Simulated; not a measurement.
Reactions of `[O]=[W]([OH])(=[S])[Cl]`.

Computed with an electronic-structure code on PBE0-D4/def2-TZVP structures; ΔE is electronic, products minus reactants. CCSD(T)/CBS adds triple-zeta CCSD(T) − MP2 to the extrapolated MP2 energy (def2 sets, frozen cores). This one scheme is used for every species. Functionals use def2-TZVPP. Elements past krypton have def2 core potentials. For W outer-core shells are correlated without core-valence functions, which leaves a few kJ/mol of doubt a bond. Each species was taken in one conformer, which may not be the lowest.

```json
{"reaction": "`[O]=[W]([OH])(=[S])[Cl]` + CH₄ → `[CH3][W](=[O])(=[S])[Cl]` + H₂O", "CCSD(T)/CBS(def2) (eV)": "?"}
{"reaction": "`[O]=[W]([OH])(=[S])[Cl]` + NH₃ → `[NH2][W](=[O])(=[S])[Cl]` + H₂O", "CCSD(T)/CBS(def2) (eV)": "0.12"}
{"reaction": "`[O]=[W]([OH])(=[S])[Cl]` + H–F → `[O]=[W]([OH])([F])=[S]` + HCl", "CCSD(T)/CBS(def2) (eV)": "0.13"}
{"reaction": "`[O]=[W]([OH])(=[S])[Cl]` + HCl → `[O]=[W](=[S])([Cl])[Cl]` + H₂O", "CCSD(T)/CBS(def2) (eV)": "-0.27"}
{"reaction": "`[O]=[W]([OH])(=[S])[Cl]` + CH₄ → `[CH3][W](=[O])([OH])=[S]` + HCl", "CCSD(T)/CBS(def2) (eV)": "1.35"}
{"reaction": "`[O]=[W]([OH])(=[S])[Cl]` + NH₃ → `[NH2][W](=[O])([OH])=[S]` + HCl", "CCSD(T)/CBS(def2) (eV)": "0.53"}
{"reaction": "`[O]=[W]([OH])(=[S])[Cl]` + H–F → `[O]=[W]([F])(=[S])[Cl]` + H₂O", "CCSD(T)/CBS(def2) (eV)": "-0.11"}
{"reaction": "`[O]=[W]([OH])(=[S])[Cl]` + H₂O → `[O]=[W]([OH])([OH])=[S]` + HCl", "CCSD(T)/CBS(def2) (eV)": "?"}
```

(1) Fill in the missing values. (Best estimate.)

Largest T1 diagnostic: 0.023, for `[O]=[W]([OH])([OH])=[S]`.

Results:

(1) The program gave: `[O]=[W]([OH])(=[S])[Cl]` + CH₄ → `[CH3][W](=[O])(=[S])[Cl]` + H₂O: +1.07 eV; `[O]=[W]([OH])(=[S])[Cl]` + H₂O → `[O]=[W]([OH])([OH])=[S]` + HCl: +0.33 eV.

Wall-clock times of runs on species here (2 to 9 atoms): PBE0-D4/def2-TZVPP single point (14 runs), 0.15 to 12 s each; PBE0-D4/def2-TZVP relaxation (14 runs), 0.65 s to 1.7 min each; PBE0-D4/def2-TZVP vibrational analysis (14 runs), 0.8 s to 2.4 min each; CCSD(T)/def2-TZVPP single point (14 runs), 0.25 s to 5.1 min each. They ran on 2 to 4 threads of various AMD EPYC, Arm Neoverse and Intel Xeon processors (where recorded). Some hosts were shared, and the program was a development build.
